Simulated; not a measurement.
The thallium ion Tl2+, configuration [Xe] 4f14 5d10 6s1. Calculated with a radial shooting solver on a logarithmic mesh with Libxc functionals: scalar-relativistic Kohn-Sham, exchange-only LDA, spin-polarised, spherical densities, finite nucleus; open shells are filled with parallel spins first (spin-orbit coupling, left out, can overturn this in heavy ions); Fermi nuclear charge, rms radius 5.4759 fm.

Unscreened Slater integrals over Kohn-Sham orbitals (cm^-1). They are taken over the spin-up orbitals.

| integral | value |
|---|---|
| F0(6s,6s) | 86540 |
| F0(6s,5d) | 101790 |
| G2(6s,5d) | 23483 |
| F0(6s,5p) | 106800 |
| G1(6s,5p) | 8097.0 |
| F0(6s,4f) | 113330 |
| G3(6s,4f) | 3104.9 |
| F0(5d,5d) | 144350 |
| F2(5d,5d) | 74670 |
| F4(5d,5d) | 49485 |
| F0(5d,5p) | 164060 |
| F2(5d,5p) | 81323 |
| G1(5d,5p) | 98237 |
| G3(5d,5p) | 60844 |
| F0(5d,4f) | 187560 |
| F2(5d,4f) | 43856 |
| F4(5d,4f) | 20366 |
| G1(5d,4f) | 13406 |
| G3(5d,4f) | 13060 |
| G5(5d,4f) | 10577 |
| F0(5p,5p) | 195890 |
| F2(5p,5p) | 105410 |
| F0(5p,4f) | 242030 |
| F2(5p,4f) | 74696 |
| G2(5p,4f) | 26884 |
| G4(5p,4f) | 23211 |
| F0(4f,4f) | 428230 |
| F2(4f,4f) | 214390 |
| F4(4f,4f) | 136910 |
| F6(4f,4f) | 99212 |

Timing: the run behind this took 0.27 s of wall time on one thread (processor not recorded).
